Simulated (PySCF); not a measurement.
diethyl sulfide (C4H10S), singlet, geometry from GFN2-xTB; PySCF with PBE0/6-31G.

A correct input:

Here is a job for PySCF.
```python
from pyscf import gto, scf, dft

mol = gto.Mole()
mol.atom = '''
    C     2.56060564   -0.00707275   -0.23877627
    C     1.10628714    0.25262396   -0.57989658
    S     0.03808879   -0.23026268    0.82756101
    C    -1.55367715    0.47435091    0.28021727
    C    -2.19309830   -0.30923125   -0.85063707
    H     2.85038234    0.56301534    0.64059503
    H     3.19644060    0.28356881   -1.07274858
    H     2.71646881   -1.06262856   -0.02950770
    H     0.93045206    1.31266473   -0.76924682
    H     0.80283867   -0.33005536   -1.45022808
    H    -1.37464226    1.51310134   -0.00061993
    H    -2.18236168    0.45085198    1.16977261
    H    -2.31489998   -1.35094671   -0.56332512
    H    -1.58257919   -0.26590943   -1.74986424
    H    -3.17222414    0.10651551   -1.08124739
'''
mol.basis = '6-31g'
mol.verbose = 4
mol.build()

mf = dft.RKS(mol)
mf.xc = 'pbe0'
mf.kernel()
```

It converges to -556.21656 Eh.

Edit:
```diff
 mf = dft.RKS(mol)
-mf.xc = 'pbe0'
+mf = mf.define_xc_('0.25*HF + 0.75*PBE, PBE', xctype='GGA')
 mf.kernel()
```

What does the program do after this edit?

The hybrid was given through define_xc_ with an HF term. The run ends without an error, but the exact-exchange term is dropped: -543.94249 Eh against -556.21656 Eh for the correct input.

Edit:
```diff
 mf = dft.RKS(mol)
-mf.xc = 'pbe0'
+mf.xc = '0.25*HF + 0.75*PBE + PBE'
 mf.kernel()
```

What does the program do after this edit?

The text has no comma between exchange and correlation. The run ends without an error, but with the wrong result: -607.37578 Eh against -556.21656 Eh for the correct input (-51.16 Eh). Signs: functional in use 0.25*HF + 0.75*PBE + PBE in place of pbe0.
